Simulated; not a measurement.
Rh(C5H4Cl)(CO)2 (C₇H₄ClO₂Rh). The state is a singlet with charge 0. Geometry PBE-D4/def2-SVP; atoms count from 1.

```xyz
15

Rh    0.6602    0.5138    0.1880
C    -0.6224   -1.3133    0.6077
Cl   -0.3884   -2.4388    1.9008
C    -0.1093   -1.4851   -0.7325
C    -0.6060   -0.3911   -1.4892
C    -1.4637    0.4147   -0.6346
C    -1.5136   -0.1798    0.6564
H     0.5429   -2.2971   -1.0700
H    -0.4007   -0.1983   -2.5491
H    -2.0132    1.3105   -0.9485
H    -2.0894    0.1482    1.5278
C     1.4114    2.0823   -0.4515
O     1.8717    3.0677   -0.8636
C     1.9584    0.4206    1.5111
O     2.7621    0.3456    2.3472
```

In the def2 sets Rh takes a core potential; there is no spin–orbit coupling.

(1) Estimate the Mulliken populations from the PBE0/def2-TZVP orbitals of the program.

(2) And the Mayer bond orders between heavy atoms (over 0.3)?

Answers

(1) 
| atom | charge (e) | d electrons |
| --- | --- | --- |
| Rh1 | 0.49 | 7.65 |
| C2 | 0.10 | – |
| Cl3 | -0.08 | – |
| C4 | -0.19 | – |
| C5 | -0.17 | – |
| C6 | -0.17 | – |
| C7 | -0.20 | – |
| H8 | 0.16 | – |
| H9 | 0.15 | – |
| H10 | 0.15 | – |
| H11 | 0.16 | – |
| C12 | -0.08 | – |
| O13 | -0.12 | – |
| C14 | -0.07 | – |
| O15 | -0.12 | – |
Mulliken values depend strongly on the basis.

(2) Rh1–C2 0.35 (2.27 Å); Rh1–C5 0.33 (2.29 Å); Rh1–C6 0.34 (2.28 Å); Rh1–C12 1.07 (1.85 Å); Rh1–C14 1.07 (1.86 Å); C2–Cl3 1.05 (1.73 Å); C2–C4 1.18 (1.45 Å); C2–C7 1.20 (1.44 Å); C4–C5 1.32 (1.42 Å); C5–C6 1.13 (1.45 Å); C6–C7 1.31 (1.42 Å); C12–O13 2.25 (1.16 Å); C14–O15 2.25 (1.16 Å).
